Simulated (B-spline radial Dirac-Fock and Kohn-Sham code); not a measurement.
**Binding energies of Am⁵⁹⁺**

System: the Am⁵⁹⁺ ion in the configuration [Ar] 3d10 4s2 4p6; nuclear rms radius 5.9048 fm (A = 243).

These are calculated numbers from a radial B-spline solver; the model is Dirac-Fock ΔSCF + Breit + QED. Correlation energy is missing from these numbers. Energies are counted from the vacuum level.

All terms are in eV, carry their sign (relaxation lowers the binding energy) and add up to the binding energy; ⟨r⟩ is the mean radius of the orbital in the initial state.

```csv
subshell,−ε (Koopmans),relaxation,Gaunt,retardation,QED,binding energy,⟨r⟩ (bohr)
1s,129350.7,-66.83,-600.10,59.04,-287.53,128455.2,0.013
2s,27424.0,-25.80,-75.95,6.14,-48.72,27279.7,0.054
2p1/2,26574.5,-31.32,-124.68,11.34,-4.61,26425.3,0.043
2p3/2,22066.6,-25.23,-78.22,18.63,-6.57,21975.3,0.054
3s,9487.2,-5.85,-17.04,1.54,-11.82,9454.0,0.138
3p1/2,9111.5,-6.85,-27.09,2.17,-1.50,9078.2,0.129
3p3/2,8015.8,-5.26,-16.91,4.20,-1.90,7995.9,0.147
3d3/2,7442.5,-7.22,-12.52,1.26,0.76,7424.8,0.127
3d5/2,7223.8,-6.57,-9.09,1.38,0.23,7209.7,0.132
4s,4510.2,-0.76,-5.80,0.63,-3.91,4500.3,0.277
4p1/2,4329.2,-0.90,-8.88,0.81,-0.48,4319.7,0.272
4p3/2,3962.0,-0.69,-5.64,1.55,-0.64,3956.5,0.298
```

For the deepest level, K (1s), the Breit terms make up -0.421 % of the binding energy, QED -0.224 % and orbital relaxation -0.052 %.

Spin-orbit splittings: 2p 4450.0 eV, 3p 1082.3 eV, 3d 215.1 eV, 4p 363.2 eV.

Going to the tabulated ground configuration of the next ion removes an electron from N3 (4p3/2), computed at 3956.5 eV. NIST lists 3956 ± 7 eV as the ionisation energy of this species (theoretical), -0.54 eV from the computed value, within the stated uncertainty.
